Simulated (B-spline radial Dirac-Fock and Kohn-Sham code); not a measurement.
## Diagram lines of Np

System: the Np atom in the configuration 1s2 2s2 2p6 3s2 3p6 3d10 4s2 4p6 4d10 4f14 5s2 5p6 5d10 5f3 6s2 6p6 6d1 7s2 7p1 (an excited configuration).

Input file task.json (cfg lists n, l and occupation; rrms is the nuclear radius in fm):

```json
{"items": [{
  "Z": 93,
  "q": 0,
  "cfg": [[1, 0, 2], [2, 0, 2], [2, 1, 6], [3, 0, 2], [3, 1, 6], [3, 2, 10], [4, 0, 2], [4, 1, 6], [4, 2, 10], [4, 3, 14], [5, 0, 2], [5, 1, 6], [5, 2, 10], [5, 3, 3], [6, 0, 2], [6, 1, 6], [6, 2, 1], [7, 0, 2], [7, 1, 1]],
  "A": 237,
  "rrms": 5.7436,
  "do": ["binding"]
}]}
```

Command: `python xray_run.py task.json out`

Level of theory: Dirac-Fock (average of configuration) total-energy differences with a finite nucleus, the Breit interaction including its frequency dependence, and self-energy and vacuum-polarisation corrections; a B-spline atomic structure program. A line energy is the difference of two single-hole energies; the list is a selection of electric-dipole transitions between resolved j subshells. No correlation.

| line | energy (eV) | wavelength (Å) |
| --- | --- | --- |
| K-N3 | 117571.2 | 0.10545 |
| K-N2 | 117325.3 | 0.10568 |
| K-M3 | 114220.9 | 0.10855 |
| K-M2 | 113290.8 | 0.10944 |
| K-L3 | 101053.9 | 0.12269 |
| K-L2 | 97063.0 | 0.12774 |
| L1-O3 | 22216.6 | 0.55807 |
| L2-O4 | 21488.5 | 0.57698 |
| L1-N3 | 21340.6 | 0.58098 |
| L1-N2 | 21094.7 | 0.58775 |
| L2-N4 | 20780.1 | 0.59665 |
| L2-N1 | 20091.8 | 0.61709 |
| L1-M3 | 17990.3 | 0.68917 |
| L2-M4 | 17747.9 | 0.69858 |
| L3-O5 | 17506.4 | 0.70822 |
| L3-O1 | 17266.0 | 0.71808 |
| L1-M2 | 17060.2 | 0.72675 |
| L3-N5 | 16834.2 | 0.73650 |
| L3-N4 | 16789.1 | 0.73848 |
| L3-N1 | 16100.8 | 0.77005 |

Values without a named source are computed, but for edge energies of neutral atoms, which are taken from tables.
